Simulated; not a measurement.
The same path of ClH + H4Si + Zn (8 atoms, charge 0, multiplicity 1) was run twice with different band settings. Lost on the way: H2–Cl3, H4–Si5. Made: Zn1–Cl3, Zn1–Si5, H2–H4.

Theory: RKS BLYP-D4/def2-SVP.

Relaxed end points:

```xyz
8
Properties=species:S:1:pos:R:3
Zn -2.708 -0.559 -0.717
H -0.693 -1.754 -1.044
Cl 0.522 -2.266 -1.138
H -0.242 -0.122 1.284
Si 0.584 0.909 0.577
H 0.395 2.230 1.265
H 2.032 0.530 0.613
H 0.111 1.032 -0.839
```

```xyz
8
Properties=species:S:1:pos:R:3
Zn -0.866 -0.118 -0.708
H -0.145 -2.912 0.354
Cl -2.073 -1.732 -1.459
H 0.408 -3.105 0.850
Si 0.447 1.664 0.103
H -0.417 2.714 0.744
H 1.430 1.177 1.129
H 1.216 2.311 -1.013
```

Common settings: movable images 5; climbing image yes; optimiser quadratic models (default); start path through a guess of the saddle point; force threshold 0.03 eV/Å; iteration limit 60; end points relaxed.

| run | spring |
| --- | --- |
| 1 | 5.0 eV/Å² |
| 2 | 20.0 eV/Å² |

Q: What does each run give, and how far can it be trusted?

A: Run 1: converged after 28 iterations, highest image 1.466 eV above the first end. Beside the main top the profile has a ripple of under 15 meV (maxima at images 1, 3), which may be a very shallow well or noise. Neighbouring images differ by up to 2.2 eV, so the band resolves the path poorly. A vibrational analysis at the climbing image gives one clearly imaginary mode, 606i cm⁻¹: a first-order saddle point.
Run 2: converged after 34 iterations, highest image 1.503 eV above the first end. Neighbouring images differ by up to 2.5 eV, so the band resolves the path poorly. The order of the stationary point at the top wasn't checked.
The orbitals stay closed-shell, which can raise the energy where a bond breaks towards radicals; this wasn't checked here.

Wall times: BLYP-D4/def2-SVP relaxation (2 runs, 8 atoms), 34 to 36 s each; BLYP-D4/def2-SVP vibrational analysis, 48 s; BLYP-D4/def2-SVP path search (2 runs, 8 atoms), 3.7 to 4.5 min each. They ran on 2 threads of Arm Neoverse V1. Launch command: `dft run input.yaml --threads 2 --pin off --max-ram 3072MiB --backend cpu --events-out ev --progress --plain --runs-dir out`. The times give a sense of scale, and aren't a controlled comparison. The hosts were shared, so the times are rough. The program was a development build.
